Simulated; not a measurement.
Geometry optimisation, DFT PBE-D3(BJ), scalar-relativistic, plane waves, PAW.

Input file:

```yaml
crystal:
  lattice:
    - [7.98, 0.0, 0.0]
    - [3.99, 6.910883, 0.0]
    - [0.0, 0.0, 16.93696]
  atoms:
    - { symbol: Zn, position: [0.0, 0.0, 0.0590425] }
    - { symbol: Zn, position: [0.3333333, 0.0, 0.0590425] }
    - { symbol: Zn, position: [0.6666667, 0.0, 0.0590425] }
    - { symbol: Zn, position: [0.0, 0.3333333, 0.0590425] }
    - { symbol: Zn, position: [0.3333333, 0.3333333, 0.0590425] }
    - { symbol: Zn, position: [0.6666667, 0.3333333, 0.0590425] }
    - { symbol: Zn, position: [0.0, 0.6666667, 0.0590425] }
    - { symbol: Zn, position: [0.3333333, 0.6666667, 0.0590425] }
    - { symbol: Zn, position: [0.6666667, 0.6666667, 0.0590425] }
    - { symbol: Zn, position: [-0.1111111, 0.2222222, 0.2047876] }
    - { symbol: Zn, position: [0.2222222, 0.2222222, 0.2047876] }
    - { symbol: Zn, position: [0.5555556, 0.2222222, 0.2047876] }
    - { symbol: Zn, position: [-0.1111111, 0.5555556, 0.2047876] }
    - { symbol: Zn, position: [0.2222222, 0.5555556, 0.2047876] }
    - { symbol: Zn, position: [0.5555556, 0.5555556, 0.2047876] }
    - { symbol: Zn, position: [-0.1111111, 0.8888889, 0.2047876] }
    - { symbol: Zn, position: [0.2222222, 0.8888889, 0.2047876] }
    - { symbol: Zn, position: [0.5555556, 0.8888889, 0.2047876] }
    - { symbol: Zn, position: [0.0, 0.0, 0.3505328] }
    - { symbol: Zn, position: [0.3333333, 0.0, 0.3505328] }
    - { symbol: Zn, position: [0.6666667, 0.0, 0.3505328] }
    - { symbol: Zn, position: [0.0, 0.3333333, 0.3505328] }
    - { symbol: Zn, position: [0.3333333, 0.3333333, 0.3505328] }
    - { symbol: Zn, position: [0.6666667, 0.3333333, 0.3505328] }
    - { symbol: Zn, position: [0.0, 0.6666667, 0.3505328] }
    - { symbol: Zn, position: [0.3333333, 0.6666667, 0.3505328] }
    - { symbol: Zn, position: [0.6666667, 0.6666667, 0.3505328] }
    - { symbol: S, position: [0.4983431, 0.1691755, 0.4633039] }
basis:
  ecutwfc: 420.0
kpoints:
  mp_grid: { grid: [2, 2, 1] }
hamiltonian:
  xc: pbe
  dispersion: d3bj
scf:
  occupations: { method: fermi_dirac, width: 0.05 }
  lower_state_search: "off"
relax:
  f_tol: 0.08
  max_steps: 25
  adjacent_minimum: "off"
  constraints: [{ sites: [0, 1, 2, 3, 4, 5, 6, 7, 8] }]
output:
  write_density: true
  write_potential: true
  elf: true
  volumetric_format: npy
```

Run as:

```bash
$ dft run input.yaml --threads 4 --pin off --max-ram 10240MiB --backend cpu --events-out ev --progress --plain --runs-dir out
```

Problem. Where does it end, and by what steps?

Solution. The forces met the threshold. Limits of this set-up: coarse k mesh, thin slab, slab without dipole correction. After 7 steps the energy has fallen by 0.931 eV; S28 moved furthest, 0.77 Å. Joined: Zn24–S28 (2.99 → 2.30 Å).

```tsv
step	energy less start (eV)	largest force component (eV/Å)	accepted
0	0.0000	0.711	yes
1	-0.3592	0.490	yes
2	-0.5857	0.350	yes
3	-0.7228	0.327	yes
4	-0.8097	0.574	yes
5	-0.8836	0.341	yes
6	-0.9205	0.082	yes
7	-0.9314	0.025	yes
```

```xyz
28
Lattice="7.9800 0.0000 0.0000 3.9900 6.9109 0.0000 0.0000 0.0000 16.9370" Properties=species:S:1:pos:R:3
Zn 0.000 0.000 1.000
Zn 2.660 0.000 1.000
Zn 5.320 0.000 1.000
Zn 1.330 2.304 1.000
Zn 3.990 2.304 1.000
Zn 6.650 2.304 1.000
Zn 2.660 4.607 1.000
Zn 5.320 4.607 1.000
Zn 7.980 4.607 1.000
Zn -0.026 1.541 3.598
Zn 2.684 1.542 3.598
Zn 5.320 1.535 3.614
Zn 1.332 3.841 3.717
Zn 4.004 3.814 3.597
Zn 6.641 3.815 3.598
Zn 2.645 6.168 3.597
Zn 5.323 6.145 3.565
Zn 7.997 6.161 3.599
Zn 0.002 0.003 6.031
Zn 2.662 0.001 6.039
Zn 5.319 -0.219 6.498
Zn 1.327 2.274 6.083
Zn 3.800 2.412 6.497
Zn 6.836 2.411 6.513
Zn 2.690 4.624 6.082
Zn 5.324 4.608 6.032
Zn 7.953 4.619 6.083
S 5.312 1.531 7.988
```

Time of the run: 3.4 min on 4 threads of AMD EPYC 7R43 64-Core Processor (Zen 3), on a shared host, peak memory 3.8 GiB.
